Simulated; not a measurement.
`C[C](=N)[GeH2][OH]` + H₂Se → `CC(=N)[SeH]` + `[OH][GeH3]`  (substitution at a C–Ge bond)

Calculated with an electronic-structure code (gas phase, PBE0-D4/def2-TZVP geometries, no zero-point term in ΔE). CBS: MP2 limit from def2 TZ/QZ plus the TZ coupled-cluster correction, frozen cores. DFT in def2-TZVPP. B3LYP here is the variant with VWN-RPA as its local correlation; programs differ in this. For Ge, Se outer-core shells are correlated without core-valence functions, which leaves a few kJ/mol of doubt a bond. Scalar relativity is left out up to krypton. One conformer a species, not always the lowest.

`C[C](=N)[GeH2][OH]`:

Z-matrix (Å, degrees):
```
C
C 1 1.494
H 1 1.095 2 110.6
H 1 1.095 2 110.6 3 118.1
H 1 1.091 2 110.1 3 -120.9
N 2 1.265 1 120.7 3 120.8
Ge 2 1.976 1 119.3 3 -59.0
H 6 1.023 2 111.3 1 -179.8
O 7 1.787 2 100.8 1 175.2
H 7 1.542 2 113.2 1 58.3
H 7 1.543 2 113.7 1 -68.0
H 9 0.958 7 113.5 2 145.9
```

H₂Se:

Cartesian coordinates in Å:
```
Se -0.670 -0.010 0.137
H 0.149 -0.409 -1.013
H 0.522 0.419 0.876
```

`CC(=N)[SeH]`:

```xyz
9

C    -0.438    0.434    0.845
C     0.454    0.047   -0.287
N     1.567    0.605   -0.470
Se   -0.202   -1.359   -1.449
H    -0.627   -0.424    1.494
H    -1.402    0.786    0.470
H     0.041    1.227    1.418
H     2.078    0.251   -1.275
H    -1.472   -1.568   -0.745
```

`[OH][GeH3]`:

```xyz
6

O    -1.317    0.233   -0.308
Ge    0.363   -0.244    0.054
H    -1.468    1.172   -0.188
H     0.390   -1.754   -0.196
H     0.699    0.091    1.520
H     1.333    0.501   -0.883
```

```json
{"level": "PBE-D4", "ΔE (kJ/mol)": "4.2", "difference from CCSD(T)/CBS": "-9.2"}
{"level": "r2SCAN-D4", "ΔE (kJ/mol)": "4.1", "difference from CCSD(T)/CBS": "-9.3"}
{"level": "PBE0-D4", "ΔE (kJ/mol)": "7.6", "difference from CCSD(T)/CBS": "-5.8"}
{"level": "B3LYP-D4", "ΔE (kJ/mol)": "7.9", "difference from CCSD(T)/CBS": "-5.5"}
{"level": "ωB97X-V", "ΔE (kJ/mol)": "11.3", "difference from CCSD(T)/CBS": "-2.1"}
{"level": "ωB97M-V", "ΔE (kJ/mol)": "12.8", "difference from CCSD(T)/CBS": "-0.6"}
{"level": "B2PLYP", "ΔE (kJ/mol)": "7.4", "difference from CCSD(T)/CBS": "-6.0"}
{"level": "PBE", "ΔE (kJ/mol)": "3.1", "difference from CCSD(T)/CBS": "-10.3"}
{"level": "r2SCAN", "ΔE (kJ/mol)": "3.5", "difference from CCSD(T)/CBS": "-9.9"}
{"level": "PBE0", "ΔE (kJ/mol)": "6.5", "difference from CCSD(T)/CBS": "-6.9"}
{"level": "B3LYP", "ΔE (kJ/mol)": "6.5", "difference from CCSD(T)/CBS": "-6.9"}
{"level": "HF/def2-TZVPP", "ΔE (kJ/mol)": "11.0", "difference from CCSD(T)/CBS": "-2.4"}
{"level": "MP2/def2-TZVPP", "ΔE (kJ/mol)": "7.5", "difference from CCSD(T)/CBS": "-5.9"}
{"level": "SCS-MP2/def2-TZVPP", "ΔE (kJ/mol)": "7.9", "difference from CCSD(T)/CBS": "-5.5"}
{"level": "CCSD/def2-TZVPP", "ΔE (kJ/mol)": "14.2", "difference from CCSD(T)/CBS": "0.8"}
{"level": "CCSD(T)/def2-TZVPP", "ΔE (kJ/mol)": "12.8", "difference from CCSD(T)/CBS": "-0.6"}
{"level": "HF/def2-QZVPP", "ΔE (kJ/mol)": "9.8", "difference from CCSD(T)/CBS": "-3.6"}
{"level": "MP2/def2-QZVPP", "ΔE (kJ/mol)": "7.5", "difference from CCSD(T)/CBS": "-5.9"}
{"level": "SCS-MP2/def2-QZVPP", "ΔE (kJ/mol)": "7.8", "difference from CCSD(T)/CBS": "-5.6"}
{"level": "HF/CBS(def2)", "ΔE (kJ/mol)": "9.7", "difference from CCSD(T)/CBS": "-3.7"}
{"level": "MP2/CBS(def2)", "ΔE (kJ/mol)": "8.2", "difference from CCSD(T)/CBS": "-5.2"}
{"level": "CCSD/CBS(def2)", "ΔE (kJ/mol)": "14.9", "difference from CCSD(T)/CBS": "1.5"}
{"level": "CCSD(T)/CBS", "ΔE (kJ/mol)": "13.4", "difference from CCSD(T)/CBS": "0"}
```

Largest T1 diagnostic among the species: 0.012.

From PBE to PBE0 (25 % exact exchange), in def2-TZVPP and without D4, ΔE moves by +3.4 kJ/mol.

CCSD(T)/CBS has its own doubt, a few kJ/mol and more with outer-core shells, so smaller differences from it don't rank the levels.

Wall times of runs on species here (3 to 12 atoms): PBE-D4/def2-TZVPP single point (4 runs), 0.4 to 3 s each; B3LYP-D4/def2-TZVPP single point (4 runs), 0.55 to 6.5 s each; r2SCAN-D4/def2-TZVPP single point (4 runs), 0.75 to 6.5 s each; PBE0-D4/def2-TZVP relaxation (4 runs), 2.2 to 85 s each; CCSD(T)/def2-QZVPP single point (2 runs), 7.5 to 29 s each; CCSD(T)/def2-TZVPP single point (4 runs), 1.4 s to 6.6 min each. They ran on 2 to 4 threads of various AMD EPYC, Arm Neoverse and Intel Xeon processors. The hosts were shared, so the times are rough. The program was a development build.
